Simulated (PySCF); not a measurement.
PySCF was given this input:
```python
from pyscf import gto, scf, dft, solvent

mol = gto.M(
    atom='''
O     1.100602    0.246238   -0.401638
C     0.040807    0.357824    0.205885
H    -0.136440    1.236323    0.851899
C    -1.013430   -0.577298    0.147867
H    -1.923061   -0.430955    0.701326
H    -0.909579   -1.458429   -0.462633
''',
    basis='6-31g',
    charge=0,
    spin=1,
    verbose=4,
)

mf = dft.UKS(mol)
mf.xc = 'm062x'
mf = mf.PCM()
mf.with_solvent.method = 'IEF-PCM'
mf.with_solvent.eps = 35.688
mf.kernel()
```

Task: What is the computed HOMO energy (PySCF with M062X/6-31G, IEF-PCM(acetonitrile))?

Result: -8.55 eV

Task: Estimate the total energy that M062X/6-31G, IEF-PCM(acetonitrile) returns for this input.

Result: -153.0551 Eh

Task: Predict the number of basis functions from M062X/6-31G, IEF-PCM(acetonitrile).

Result: 33

Task: Give the nuclear repulsion energy at the level M062X/6-31G, IEF-PCM(acetonitrile).

Result: 63.9533 Eh

Task: Estimate the dipole moment that M062X/6-31G, IEF-PCM(acetonitrile) returns for this input.

Result: 4.07 D

These values belong to the state on which the SCF converged, which isn't shown to be the lowest.

Task: Roughly what does it cost on one core?

Result: about 13 core-seconds (a rough figure).
